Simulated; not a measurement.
The numbers below are computed, except where a source is named.
All-electron atom: Fr in [Rn] 7s1 (the NIST ground configuration).

Code: a radial shooting solver on a logarithmic mesh with Libxc functionals. Model: scalar-relativistic Kohn-Sham, r2SCAN, spin-polarised, spherical densities, finite nucleus; open shells are filled with parallel spins first (spin-orbit coupling, left out, can overturn this in heavy ions); meta-GGA in the generalised Kohn-Sham scheme; Fermi nuclear charge, rms radius 5.6951 fm.

Energy parts (eV):
total: -659911.90
kinetic: 759149.33
electron-nucleus: -1657055.75
Hartree: 249651.06
exchange-correlation: -11656.54

Orbitals (lengths in bohr, moments of r in powers of bohr; r(90%) holds 90 % of the orbital's charge):
| orbital | occ. | eigenvalue (eV) | <1/r> | <r^4> | r(90%) | <r^2> |
|---|---|---|---|---|---|---|
| 1s up | 1 | -101428.2 | 111.3 | 2.627e-07 | 0.0273 | 0.0003057 |
| 1s down | 1 | -101428.2 | 111.3 | 2.627e-07 | 0.0273 | 0.0003057 |
| 2s up | 1 | -18589.36 | 26.23 | 0.00003692 | 0.0970 | 0.004599 |
| 2s down | 1 | -18589.36 | 26.23 | 0.00003692 | 0.0970 | 0.004599 |
| 2p up | 3 | -15716.87 | 22.50 | 0.00003198 | 0.0935 | 0.004006 |
| 2p down | 3 | -15716.87 | 22.50 | 0.00003198 | 0.0935 | 0.004006 |
| 3s up | 1 | -4598.992 | 9.713 | 0.001308 | 0.235 | 0.02944 |
| 3s down | 1 | -4598.990 | 9.713 | 0.001308 | 0.235 | 0.02944 |
| 3p up | 3 | -3786.215 | 8.648 | 0.001506 | 0.245 | 0.03100 |
| 3p down | 3 | -3786.213 | 8.648 | 0.001506 | 0.245 | 0.03100 |
| 3d up | 5 | -3016.913 | 8.063 | 0.001161 | 0.230 | 0.02577 |
| 3d down | 5 | -3016.912 | 8.063 | 0.001161 | 0.230 | 0.02577 |
| 4s up | 1 | -1120.694 | 4.206 | 0.02739 | 0.501 | 0.1382 |
| 4s down | 1 | -1120.689 | 4.206 | 0.02738 | 0.501 | 0.1382 |
| 4p up | 3 | -853.6134 | 3.750 | 0.03722 | 0.541 | 0.1594 |
| 4p down | 3 | -853.6081 | 3.750 | 0.03722 | 0.541 | 0.1594 |
| 4d up | 5 | -562.3445 | 3.381 | 0.04831 | 0.580 | 0.1763 |
| 4d down | 5 | -562.3385 | 3.381 | 0.04831 | 0.580 | 0.1763 |
| 4f up | 7 | -246.7375 | 3.017 | 0.06441 | 0.621 | 0.1865 |
| 4f down | 7 | -246.7318 | 3.017 | 0.06441 | 0.621 | 0.1865 |
| 5s up | 1 | -225.4612 | 1.832 | 0.5659 | 1.06 | 0.6323 |
| 5s down | 1 | -225.4537 | 1.832 | 0.5658 | 1.06 | 0.6322 |
| 5p up | 3 | -146.7174 | 1.584 | 0.9487 | 1.21 | 0.8087 |
| 5p down | 3 | -146.7070 | 1.585 | 0.9482 | 1.21 | 0.8086 |
| 5d up | 5 | -58.9322 | 1.272 | 2.361 | 1.52 | 1.223 |
| 5d down | 5 | -58.9072 | 1.272 | 2.360 | 1.52 | 1.223 |
| 6s up | 1 | -29.2560 | 0.7334 | 18.54 | 2.55 | 3.535 |
| 6s down | 1 | -29.2317 | 0.7325 | 18.61 | 2.55 | 3.543 |
| 6p up | 3 | -12.6791 | 0.5657 | 55.05 | 3.33 | 5.850 |
| 6p down | 3 | -12.6333 | 0.5690 | 50.76 | 3.29 | 5.712 |
| 7s up | 1 | -2.4343 | 0.2247 | 1798 | 8.07 | 34.11 |

The highest occupied level is 7s up at -2.434 eV. Spin moment in Bohr magnetons: 1.

The calculation behind this took 0.46 s on one thread (processor not recorded).
